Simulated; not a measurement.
Reaction (formal exchange of groups at the Si–C bond): `CC([SiH3])S` + `CCC(C)C` → `CC(C)[SiH3]` + `CCC(C)S`

Calculated with an electronic-structure code (gas phase, PBE0-D4/def2-TZVP geometries, no zero-point term in ΔE). CCSD(T)/CBS adds triple-zeta CCSD(T) − MP2 to the extrapolated MP2 energy (def2 sets, frozen cores). DFT in def2-TZVPP. One conformer a species, not always the lowest.

`CC([SiH3])S`:

```xyz
12

C     0.868    0.714   -0.956
C    -0.224    0.583    0.094
Si   -0.988   -1.136    0.208
S     0.319    1.080    1.759
H     0.475    0.497   -1.954
H     1.288    1.723   -0.961
H     1.686    0.016   -0.761
H    -1.033    1.289   -0.122
H    -1.424   -1.610   -1.137
H    -2.156   -1.124    1.124
H     0.046   -2.074    0.725
H     1.142    0.041    1.980
```

`CCC(C)C`:

Cartesian coordinates in Å:
```
C -0.604 0.051 1.985
C 0.430 -0.268 0.919
C 0.158 0.362 -0.444
C 1.326 0.112 -1.388
C -1.141 -0.137 -1.061
H -1.587 -0.356 1.736
H -0.314 -0.367 2.952
H -0.716 1.132 2.112
H 0.509 -1.356 0.794
H 1.415 0.066 1.265
H 0.068 1.447 -0.295
H 1.164 0.590 -2.358
H 1.456 -0.960 -1.565
H 2.262 0.497 -0.974
H -2.008 0.095 -0.439
H -1.109 -1.223 -1.199
H -1.309 0.316 -2.041
```

`CC(C)[SiH3]`:

Cartesian coordinates in Å:
```
C 0.555 -1.374 -0.336
C 0.414 0.132 -0.137
C 0.507 0.511 1.339
Si -1.185 0.770 -0.901
H 0.530 -1.654 -1.392
H 1.500 -1.737 0.082
H -0.252 -1.915 0.169
H 1.229 0.632 -0.676
H -0.302 0.052 1.915
H 0.449 1.592 1.490
H 1.452 0.165 1.772
H -1.295 2.247 -0.743
H -2.355 0.138 -0.228
H -1.246 0.443 -2.352
```

`CCC(C)S`:

```xyz
15

C     0.121    0.141    1.916
C     0.676   -0.017    0.513
C    -0.374   -0.180   -0.576
C     0.263   -0.423   -1.933
S    -1.452    1.282   -0.765
H     0.926    0.156    2.654
H    -0.435    1.075    2.021
H    -0.549   -0.684    2.172
H     1.320   -0.905    0.476
H     1.310    0.840    0.261
H    -1.025   -1.025   -0.330
H    -0.490   -0.587   -2.706
H     0.877    0.431   -2.232
H     0.910   -1.302   -1.890
H    -2.076    1.199    0.420
```

Is it downhill or uphill in electronic energy at CCSD(T)/CBS, and by how much? (Estimate.)

The program gave: Nearly level: ΔE = +2.1 kJ/mol.

What do these levels give: LDA (SPW92), BLYP-D4, r2SCAN-D4, B2PLYP, BLYP, CAM-B3LYP? (Best estimate.)

The program gave: LDA (SPW92) 1.1, BLYP-D4 1.3, r2SCAN-D4 1.6, B2PLYP 1.9, BLYP 1.9, CAM-B3LYP 1.7 kJ/mol.

Largest T1 diagnostic among the species: 0.011.

Leaving LDA and LC-ωPBE aside and taking each functional with its dispersion term where it has one, the values, not all of them listed here, spread over 1.2 kJ/mol, from revPBE-D4 to BHLYP-D4.

Wall times of runs on species here (12 to 17 atoms): BLYP-D4/def2-TZVPP single point (4 runs), 1.8 to 22 s each on 2 to 4 threads, plus one NVIDIA H100 GPU for one of the runs; PBE-D4/def2-TZVPP single point (4 runs), 2.4 to 20 s each on 2 to 4 threads, plus one NVIDIA H100 GPU for one of the runs; r2SCAN-D4/def2-TZVPP single point (4 runs), 3.9 to 22 s each on 2 to 4 threads, plus one NVIDIA H100 GPU for one of the runs; PBE0-D4/def2-TZVP vibrational analysis (3 runs), 2.3 to 4.3 min each on 4 threads. They ran on various AMD EPYC, Arm Neoverse and Intel Xeon processors. The hosts and some GPUs were shared with other jobs. The program was a development build.
